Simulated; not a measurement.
`N#C[SiH2]Cl` → H• + `N#C[SiH]Cl`•  (homolysis of the H–Si bond)

Gas-phase electronic energies from the program, PBE0-D4/def2-TZVP geometries. CCSD(T)/CBS is the MP2 limit (def2-TZVPP, def2-QZVPP) plus CCSD(T) − MP2 in def2-TZVPP, frozen cores. This one scheme is used for every species, atoms too. DFT in def2-TZVPP. No spin–orbit coupling; open shells (•) take unrestricted orbitals.

`N#C[SiH2]Cl`:

Cartesian coordinates in Å:
```
N 2.160 0.568 -1.001
C 1.152 0.318 -0.504
Si -0.454 -0.067 0.319
Cl -1.560 -1.215 -0.945
H -1.142 1.211 0.577
H -0.157 -0.815 1.554
```

`N#C[SiH]Cl`•:

```xyz
5

N     0.220   -1.485   -1.726
C     0.003   -0.762   -0.854
Si   -0.489    0.300    0.559
Cl    0.990    0.272    1.957
H    -0.723    1.676    0.065
```

```
      species  r2SCAN0-D4 energy (Eh)
`N#C[SiH2]Cl`              -843.71543
           H•                -0.49987
`N#C[SiH]Cl`•              -843.06905
```

Work out ΔE.

ΔE = (-0.49987) + (-843.06905) − (-843.71543) = 0.14651 Eh = +384.7 kJ/mol. CCSD(T)/CBS gives +409.6 kJ/mol.

Largest T1 diagnostic among the species: 0.022.

From BLYP to BHLYP (50 % exact exchange), in def2-TZVPP and without D4, ΔE moves by +17.7 kJ/mol. Leaving LDA and LC-ωPBE aside and taking each functional with its dispersion term where it has one, the values, not all of them listed here, spread over 36.2 kJ/mol, from revPBE-D4 to ωB97M-V. LDA lies +37.7 kJ/mol from PBE without D4, its usual overbinding.

Wall-clock times of runs on species here (5 to 6 atoms): revPBE-D4/def2-TZVPP single point (2 runs), 1.4 to 2.5 s each; r2SCAN0-D4/def2-TZVPP single point (2 runs), 3.5 to 8.5 s each; MP2/def2-QZVPP single point (2 runs), 11 to 31 s each; PBE0-D4/def2-TZVP vibrational analysis (2 runs), 52 to 67 s each. They ran on 2 threads (processor not recorded). The program was a development build.
